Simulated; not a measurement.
# Telling isomers of BF2GeH4O+ apart by their spectra

These gas-phase data were calculated for one isomer of BF2GeH4O+ at r2SCAN-D4/def2-SVP (harmonic, unscaled wavenumbers; equilibrium rotational constants with average atomic masses):

| Property | Result |
| --- | --- |
| rotational constants | 7.982, 1.778, 1.486 GHz |
| all wavenumbers above 1500 cm⁻¹ | 3691, 2780, 2296, 2243 |

Candidates:

(1) `FB(F)[OH+][GeH3]`, a singlet
(2) `FB[OH+][GeH2][F]`, a singlet

Q: Which candidate do the data belong to?

A: Candidate (2). The band at 2780 cm⁻¹ lies where the B–H stretch is expected; (1) has no mode between 2350 and 2900 cm⁻¹.

The same quantities for all candidates:

```tsv
	rotational constants (GHz)	wavenumbers above 1500 cm⁻¹	E above the lowest, r2SCAN-D4/def2-SVP (kcal/mol)
(1)	8.769, 1.345, 1.185	3720, 2277, 2273, 2229, 1631	0.0
(2)	7.982, 1.778, 1.486	3691, 2780, 2296, 2243	23.7
```

Harmonic stretches to hydrogen usually lie a few per cent above observed fundamentals. Each candidate is one conformer. Programs: an electronic-structure code.

Timing: 4 timed runs behind this (inputs of 9 atoms) took 26 s to 1.9 min of wall time each, on 2 threads of Intel Xeon Platinum 8259CL (Skylake/Cascade Lake). The hosts were shared, and the program was a development build.
